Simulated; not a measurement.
Exchange energies: the exact (Fock) value of the Kohn-Sham orbitals and density-functional approximations, in hartree. Species: Mg+ [Ne] 3s1; Sr8+ [Ar] 3d10 4s2; Rn [Rn]; Se4+ [Ar] 3d10 4s2. Method: non-relativistic Kohn-Sham, exchange-only B88, spin-polarised, spherical densities, point nucleus; computed with a radial shooting solver on a logarithmic mesh with Libxc functionals. Every spin shell is full or empty, so the densities are truly spherical. Functionals are evaluated on that one density, not self-consistently.

[
 {"functional": "exact", "Mg+": "-15.8112", "Sr8+": "-98.3123", "Rn": "-387.315", "Se4+": "-84.0630"},
 {"functional": "LDA", "Mg+": "-14.458", "Sr8+": "-92.860", "Rn": "-372.91", "Se4+": "-79.342"},
 {"functional": "B88", "Mg+": "-15.834", "Sr8+": "-98.391", "Rn": "-387.40", "Se4+": "-84.213"},
 {"functional": "revPBE", "Mg+": "-15.825", "Sr8+": "-98.118", "Rn": "-386.16", "Se4+": "-83.981"},
 {"functional": "RPBE", "Mg+": "-15.852", "Sr8+": "-98.190", "Rn": "-386.28", "Se4+": "-84.045"},
 {"functional": "PW91", "Mg+": "-15.808", "Sr8+": "-98.338", "Rn": "-387.33", "Se4+": "-84.170"},
 {"functional": "OPTX", "Mg+": "-15.822", "Sr8+": "-99.263", "Rn": "-394.79", "Se4+": "-84.859"},
 {"functional": "WC", "Mg+": "-15.553", "Sr8+": "-97.358", "Rn": "-384.83", "Se4+": "-83.305"},
 {"functional": "AM05", "Mg+": "-14.651", "Sr8+": "-93.333", "Rn": "-373.61", "Se4+": "-79.758"},
 {"functional": "B86b", "Mg+": "-15.850", "Sr8+": "-98.387", "Rn": "-387.14", "Se4+": "-84.219"},
 {"functional": "revTPSS", "Mg+": "-15.785", "Sr8+": "-97.508", "Rn": "-383.70", "Se4+": "-83.477"},
 {"functional": "r2SCAN", "Mg+": "-15.839", "Sr8+": "-98.262", "Rn": "-386.45", "Se4+": "-84.094"},
 {"functional": "TASK", "Mg+": "-15.380", "Sr8+": "-95.937", "Rn": "-380.37", "Se4+": "-82.009"}
]

Time and hardware: 4 timed runs behind this took 0.1 to 0.26 s of wall time each, on one thread (processor not recorded).
